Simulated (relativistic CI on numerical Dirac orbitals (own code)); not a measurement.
**Electric-dipole lines of Es67+**

These numbers are calculated, not measured: Dirac-Coulomb-Breit CI, separate exchange-only KLI orbitals for each configuration, QED by a radiative potential, unscaled Slater integrals (own radial code, finite nucleus).

CI space (outside the closed core [Ar] 3d10): 4s²4p², 4s²4p4d, 4s4p³, 4s²4d², 4p⁴, 4s²4p4f, 4s4p²4d, 4s²4f², 4s4p²4f, 4p²4d², 4s²4d4f, 4s4p4d², 4p³4d, 4p²4f², 4s4p4d4f, 4p³4f, 4s4p4f², 4s²4d5s, 4p²4d4f, 4s²4p5s, 4s²4f5s, 4s²4p5p, 4s4p4d5s, 4p³5s, 4s²4p5d, 4s4p²5s, 4s4p4f5s, 4s²4p5f, 4p²4d5s, 4s²4p5g, 4s4p²5p, 4s²5s², 4p²4f5s, 4s4p²5d, 4s4p²5f, 4s²4p6s. Levels of other configurations are missing.

```csv
λ vac (nm),Lower,Upper,A (s⁻¹),log gf,S velocity/length
1.6840,4s4p²4d ³D2 [11],4s4p4d² ³D°2 [95],1.80e+13,0.58,0.96
1.6841,4s²4p² ³P0 [1],4s²4p4d ³D°1 [7],1.73e+13,0.34,1.01
1.6886,4s²4p² ³P1 [2],4s²4p4d ³P°1 [29],1.14e+13,0.17,1.00
1.6894,4s4p³ ³D°1 [5],4s4p²4d ³F2 [52],9.67e+12,0.32,1.01
1.6953,4s²4p² ³P1 [2],4s²4p4d ³D°2 [26],6.14e+12,0.12,1.01
1.6963,4s4p³ ³P°2 [4],4s4p²4d ³D2 [48],1.30e+13,0.45,1.01
1.6965,4s4p³ ³D°1 [5],4s4p²4d ³D1 [51],1.61e+13,0.32,1.00
1.7035,4s²4p4f ³G4 [22],4s²4d4f ³H°5 [175],1.07e+13,0.71,1.01
1.7042,4s4p³ ³P°2 [4],4s4p²4d ³D3 [46],8.05e+12,0.39,1.01
1.7046,4s4p²4f ³F°4 [34],4s4p4d4f ³G5 [254],1.24e+13,0.78,1.01
1.7060,4s²4p² ¹D2 [3],4s²4p4d ³F°3 [27],1.01e+13,0.49,1.01
1.7101,4s²4p² ¹D2 [3],4s²4p4d ³D°2 [26],9.29e+12,0.31,1.00
1.7166,4s²4p4f ³G3 [16],4s²4d4f ³H°4 [158],1.21e+13,0.68,1.01
1.7232,4s²4p4d ³F°3 [9],4s²4d² ¹G4 [75],8.23e+12,0.52,1.02
1.7287,4s²4p4d ³D°1 [7],4s²4d² ³F2 [62],1.02e+13,0.36,1.01
1.8854,4s²4p4d ³F°2 [6],4s4p²4d ³G3 [50],6.55e+12,0.39,1.00
1.8983,4s²4p² ¹D2 [3],4s4p³ ¹D°2 [24],8.36e+12,0.35,0.99
1.9076,4s²4p4d ³D°1 [7],4s4p²4d ³F2 [52],8.80e+12,0.38,1.00
1.9293,4s²4p4d ³P°2 [8],4s4p²4d ³D3 [63],7.21e+12,0.45,1.00
3.4330,4s²4p² ³P2 [12],4s²4p4d ³D°3 [37],2.39e+12,0.47,1.02
```

Terms are leading LS components. Brackets give the number of a level in order of energy, since labels repeat. The list gives strong lines, with weight on those to low levels, among the lowest 400 of 1751 levels, so that lines to higher ones, which can be the strongest, are missing. Levels whose partners in the same complex of configurations lie outside the list can be far off, and so can their lines. Rates are taken at the computed energies, electric ones in the length gauge. A velocity-to-length ratio far from 1 marks an uncertain rate.

At this charge energies of transitions that change n are usually good to better than 1 %, and those within a shell (Δn = 0) to a few per cent.

LS names give the leading component of a level, which can be under half, so a name can repeat, a term be missing and a line seem to break the LS rules.

Run time: the calculation behind this took 3.2 s of wall time on one thread (processor not recorded).
